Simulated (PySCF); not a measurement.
# Distorted geometries of Er(NC)3

Er(NC)3 (singlet in the valence; each metal's 4f electrons, 11 of them, lie in its core potential, out of spins and levels). PySCF 2.14.0, RKS TPSS, Er lcecp-1-SVP with ECP57, N def2-SVP, C def2-SVP; non-relativistic Hamiltonian with scalar-relativistic core potentials where named; density fitting; no spin-orbit coupling. Relaxed geometry:

```xyz
7

Er    0.0000    0.0000    0.0000
N     2.1838    0.0000    0.0000
C     3.3811    0.0000    0.0000
N    -1.0919    1.8912    0.0000
C    -1.6905    2.9281    0.0000
N    -1.0919   -1.8912    0.0000
C    -1.6905   -2.9281    0.0000
```

Task: Order these distorted geometries by energy above the relaxed one, lowest first.
A.
```xyz
7

Er    0.1959    0.0995   -0.1341
N     2.1788   -0.1123    0.0004
C     3.3109    0.1408    0.0346
N    -1.2939    1.8914   -0.0186
C    -1.7309    2.8255    0.1167
N    -1.0885   -1.8906    0.0407
C    -1.5724   -2.9544   -0.0397
```
B.
```xyz
7

Er   -0.1195    0.0596   -0.0580
N     2.2664    0.1166   -0.0621
C     3.4406   -0.1179    0.2170
N    -0.9716    1.9582    0.0753
C    -1.7738    2.8189   -0.0868
N    -0.9855   -1.9512   -0.1862
C    -1.8567   -2.8842    0.1008
```
C.
```xyz
7

Er   -0.1226    0.1420   -0.0919
N     2.3071    0.0701    0.0115
C     3.2205   -0.0814    0.2247
N    -0.9305    2.0507    0.1247
C    -1.6631    2.6798    0.0172
N    -1.1625   -2.1078   -0.0876
C    -1.6489   -2.7534   -0.1987
```

Result: B (0.98 eV), A (2.65 eV), C (28.78 eV).

Task: Which forces (eV/Å) act in the one that lies 28.78 eV up?

Result: 
```
Er     2.56   -3.41   -0.07
N    -57.00    9.09  -12.76
C     54.73   -9.00   12.68
N     35.71  -30.30    5.51
C    -36.59   31.65   -5.35
N     86.63  116.48   19.62
C    -86.03 -114.52  -19.63
```
Forces carry noise of the integration grid, about 0.01 to 0.03 eV/Å.

No frequency check is given that shows the relaxed geometry to be a minimum. An lcecp potential fixes the number of 4f electrons, so in runs with it no electron can move into or out of that shell.

Time and hardware: 4 timed runs behind this (inputs of 7 atoms) needed 7.6 to 29 s of wall time each, on 2 threads of Arm Neoverse V2. The hosts were shared with other jobs, which can slow a run.
